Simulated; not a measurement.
Reaction (redistribution): `F[SiH2][CH2][GeH3]` + `O[SiH2]O[SiH](F)F` → `F[SiH2]O[SiH](F)F` + `O[SiH2][CH2][GeH3]`

Gas-phase electronic energies from the program, PBE0-D4/def2-TZVP geometries. CCSD(T)/CBS adds triple-zeta CCSD(T) − MP2 to the extrapolated MP2 energy (def2 sets, frozen cores). DFT in def2-TZVPP. For Ge outer-core shells are correlated without core-valence functions, which leaves a few kJ/mol of doubt a bond. Scalar relativity is left out up to krypton. One conformer a species, not always the lowest.

| species | r2SCAN energy (Eh) |
| --- | --- |
| `F[SiH2][CH2][GeH3]` | -2508.68597 |
| `O[SiH2]O[SiH](F)F` | -931.79563 |
| `F[SiH2]O[SiH](F)F` | -955.83553 |
| `O[SiH2][CH2][GeH3]` | -2484.64380 |

Task: Work out ΔE.

Result: ΔE = (-955.83553) + (-2484.64380) − (-2508.68597) − (-931.79563) = 0.00227 Eh = +6.0 kJ/mol. CCSD(T)/CBS gives +5.4 kJ/mol.

Largest T1 diagnostic among the species: 0.012.

Wall-clock times of runs on species here: CCSD(T)/def2-TZVPP single point (4 runs), 1.8 to 6.7 min each. They ran on 4 threads of Arm Neoverse V1 or Intel Xeon at 2.8 GHz (where recorded). Some shared hosts; development build.
